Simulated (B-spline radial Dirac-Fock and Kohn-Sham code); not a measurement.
# Rf⁹⁵⁺: scattering cross sections and density moments

System: the Rf⁹⁵⁺ ion in the configuration 1s2 2s2 2p5 (predicted ground configuration).

Model: relativistic Hartree-Fock (Dirac-Fock) wave functions, averaged over the configuration. Program: a radial finite-basis atomic code.

* Sum of ⟨r⟩: 0.3316 bohr
* Sum of ⟨r²⟩: 0.01731 bohr²
* Sum of ⟨1/r⟩: 553.22 per bohr
* Langevin diamagnetic susceptibility: -0.0137 × 10⁻⁶ cm³/mol
* Lamb shielding (α²/3)Σ⟨1/r⟩: 9820 ppm

Coherent scattering is the Thomson cross section weighted by f₀², without anomalous dispersion; incoherent scattering is Klein-Nishina weighted by S. The Lamb formula is the non-relativistic shielding expression. Electron correlation is left out. A dash stands where the photon energy is too low for the impulse approximation behind that column.

```tsv
hν (keV)	coherent (b)	incoherent (b)	incoherent per electron (b)
1	53.88	–	–
2	53.87	–	–
8.0478	53.56	–	–
10	53.39	–	–
17.4793	52.40	–	–
20	51.96	–	–
100	27.21	–	–
1000	0.8393	1.723	0.191
```

Values without a named source are computed, but for edge energies of neutral atoms, which are taken from tables.
